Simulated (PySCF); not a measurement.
This PySCF input asks for the NMR shieldings of `C[C@@H]1CCP1N1CCCC1`, C8H16NP; the geometry comes from PBE0-D3(BJ)/def2-SVP.

```python
import basis_set_exchange as bse
import numpy as np
from pyscf import gto, dft
from pyscf.prop import nmr

atoms = """
C     2.329407    1.220733    0.921464
C     1.684035   -0.036565    0.384464
C     2.557671   -1.114830   -0.285787
C     1.470127   -1.659691   -1.227567
P     0.683432    0.035495   -1.219879
N    -0.976751   -0.180012   -0.902432
C    -1.554539   -0.921862    0.202709
C    -2.281297    0.129383    1.072858
C    -2.358639    1.387029    0.183624
C    -1.916898    0.886202   -1.196016
H     2.997107    1.006430    1.772874
H     2.927175    1.722537    0.143913
H     1.570393    1.938908    1.271452
H     1.070110   -0.519211    1.166136
H     3.367207   -0.637476   -0.863949
H     3.026740   -1.846944    0.391181
H     0.832324   -2.396317   -0.712710
H     1.785249   -2.077013   -2.194934
H    -0.787384   -1.483271    0.755111
H    -2.278414   -1.664269   -0.182103
H    -3.278155   -0.227981    1.371378
H    -1.723365    0.332749    1.999011
H    -1.649001    2.151102    0.537995
H    -3.358132    1.846600    0.172852
H    -2.784607    0.480605   -1.752515
H    -1.449775    1.657944   -1.824826
"""
names = dict.fromkeys(["C", "P", "N", "H"], "pcSseg-1")
basis = {el: gto.basis.parse(bse.get_basis(n, elements=[el], fmt="nwchem")) for el, n in names.items()}
mol = gto.M(atom=atoms, basis=basis, charge=0, verbose=0)
mf = dft.RKS(mol, xc="PBE0")
mf.grids.level = 2
mf.grids.alignment = dft.numint.BLKSIZE   # the property module wants whole blocks of grid points
mf.conv_tol = 1e-9
mf.kernel()

calc = nmr.RKS(mf)   # GIAO
C = mf.mo_coeff
Co = C[:, mf.mo_occ > 0]
resp = mf.gen_response(singlet=True, hermi=2)
def vind(x):   # induced exchange potential for any number of trial vectors
    d = np.einsum("pi,xij,qj->xpq", C, 2 * x.reshape(-1, C.shape[1], Co.shape[1]), Co, optimize=True)
    return np.einsum("xpq,pi,qj->xij", resp(d - d.transpose(0, 2, 1)), C, Co, optimize=True).ravel()
mo1, _ = nmr.rhf.solve_mo1(calc, with_cphf=vind)
sigma = calc.kernel(mo1)
for i, s in enumerate(sigma):   # ppm
    w = np.linalg.eigvalsh((s + s.T) / 2)
    print("%2d %-2s iso %8.1f  s11 %8.1f  s22 %8.1f  s33 %8.1f" % (i, mol.atom_pure_symbol(i), w.mean(), *w))
```

**Question.** What are the results?

**Answer.** 
```
 0 C  iso    164.6  s11    153.1  s22    155.6  s33    185.2
 1 C  iso    145.2  s11    116.6  s22    154.7  s33    164.4
 2 C  iso    161.3  s11    150.9  s22    152.1  s33    181.0
 3 C  iso    156.4  s11    137.3  s22    153.2  s33    178.6
 4 P  iso    266.4  s11    214.1  s22    240.7  s33    344.3
 5 N  iso    188.7  s11    153.4  s22    182.5  s33    230.1
 6 C  iso    138.4  s11    106.9  s22    138.6  s33    169.6
 7 C  iso    158.6  s11    130.7  s22    169.8  s33    175.3
 8 C  iso    155.9  s11    132.2  s22    162.1  s33    173.3
 9 C  iso    127.2  s11     94.1  s22    120.2  s33    167.3
10 H  iso     30.1  s11     25.5  s22     27.2  s33     37.6
11 H  iso     30.3  s11     26.5  s22     28.7  s33     35.8
12 H  iso     30.3  s11     25.3  s22     29.3  s33     36.2
13 H  iso     29.3  s11     26.9  s22     29.2  s33     31.9
14 H  iso     30.2  s11     27.1  s22     27.9  s33     35.5
15 H  iso     29.4  s11     25.4  s22     26.1  s33     36.9
16 H  iso     29.6  s11     26.1  s22     29.6  s33     33.0
17 H  iso     29.5  s11     25.4  s22     26.1  s33     37.0
18 H  iso     27.8  s11     23.1  s22     29.0  s33     31.5
19 H  iso     28.6  s11     22.5  s22     26.8  s33     36.4
20 H  iso     29.8  s11     24.4  s22     27.2  s33     37.8
21 H  iso     29.7  s11     25.7  s22     27.6  s33     35.9
22 H  iso     30.0  s11     26.6  s22     27.3  s33     36.1
23 H  iso     29.8  s11     24.8  s22     26.8  s33     37.8
24 H  iso     28.4  s11     22.6  s22     26.5  s33     36.1
25 H  iso     28.2  s11     23.8  s22     27.4  s33     33.5
```

These numbers come from an equivalent density-fitted implementation of the same equations, which agrees with the script to about 0.01 ppm for H and up to a few tenths of a ppm for heavy atoms, so last digits may differ.

Size and cost of the density-fitted run: 257 basis functions, 78 s wall time on 1 thread of an Arm Neoverse V2, shared host; peak memory 1.3 GiB.
